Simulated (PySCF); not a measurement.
Bonds (- single, = double, # triple, : aromatic): Br1-C2 1.878 Å, C2=C3 1.337 Å, C3-O4 1.332 Å, O4-Si5 1.677 Å, Si5-Br6 2.217 Å. C2 carries H7; C3 carries H8; Si5 carries H9, H10. Stereochemistry as in Br/C=C\O[SiH2]Br.

Geometry: PBE0-D3(BJ)/def2-SVP; GIAO shifts from PySCF 2.14, gas phase, non-relativistic, averaged over equivalent atoms.

At PBE0/6-31G (102 basis functions, 12 s wall time on 1 thread of an Arm Neoverse V2, shared host):
| atoms | δ (ppm) |
| --- | --- |
| Br1 | 121.6 |
| Br6 | -70.9 |
| C3 | 140.3 |
| C2 | 92.5 |
| O4 | 86.3 |
| Si5 | 36.9 |
| H8 | 6.97 |
| H9/H10 | 6.26 |
| H7 | 4.78 |

Scale: HBr for 79Br (σref 2585.07); 13C (σref 199.54) and 29Si (σref 444.75) and 1H (σref 32.61) vs TMS; H2O for 17O (σref 318.49) (reference shieldings calculated alike).

Estimate the result of repeating the calculation with BLYP/pcSseg-1.

## Answers


```
 atoms  δ at BLYP/pcSseg-1  change
   Br1               324.5  +202.9
   Br6                49.8  +120.7
    C3               150.1    +9.8
    C2               100.8    +8.3
    O4               143.2   +56.9
   Si5               -14.1   -51.0
    H8                6.57   -0.40
H9/H10                6.48   +0.22
    H7                4.93   +0.15
```

δ = σ(ref) − σ, references computed at the same level: 79Br (2513.07 ppm) vs HBr; 13C (175.31 ppm), 29Si (323.46 ppm), 1H (31.36 ppm) against TMS; H2O for 17O (333.67 ppm).

The largest change is at Br1 (bromine bonded to C). Cost: 177 basis functions, 25 s wall time on 1 thread of an Arm Neoverse V2, shared host.

Spin–orbit coupling is missing: it shields a carbon bonded to bromine, so the measured shift of such a carbon is lower than the computed one. Experimental scales use liquid or dissolved standards, which lie at an offset from isolated H2O (liquid H2O: subtract about 36 ppm).
